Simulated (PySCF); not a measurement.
**PBEsol on Pu⁹³⁺ (plutonium, charge +93)**

Configuration: 1s1, 2S determinant. Calculation: PySCF 2.14, in an uncontracted even-tempered set (16 s from 350 bohr⁻², ratio 2.2; 7 p from 530 bohr⁻², ratio 2.4; 4 d from 1600 bohr⁻², ratio 2.4; 3 f from 2400 bohr⁻², ratio 2.4; 3 g from 3600 bohr⁻², ratio 2.4); the spin-free X2C one-electron Hamiltonian (Gaussian nucleus).

```json
{
 "Total energy": "-5104.83 hartree",
 "One-electron energy": "-5105.76 hartree",
 "Hartree (Coulomb) energy": "40.39 hartree",
 "Exchange-correlation energy": "-39.46 hartree",
 "⟨S²⟩": "0.7500",
 "⟨L²⟩": "0.000",
 "Sum of ⟨r⟩": "0.01211 bohr",
 "Sum of ⟨r²⟩": "0.0002128 bohr²"
}
```

| shell | electrons | mean orbital energy (hartree) | rms radius, mean of both spins (bohr) |
| --- | --- | --- | --- |
| 1s α | 1 | -5075.51603 | 0.0146 |

For one electron the Hartree and exchange-correlation energies should cancel; what remains is the self-interaction error.

Densities and radii are taken from the X2C orbitals without a picture-change correction, which distorts them close to the nucleus.
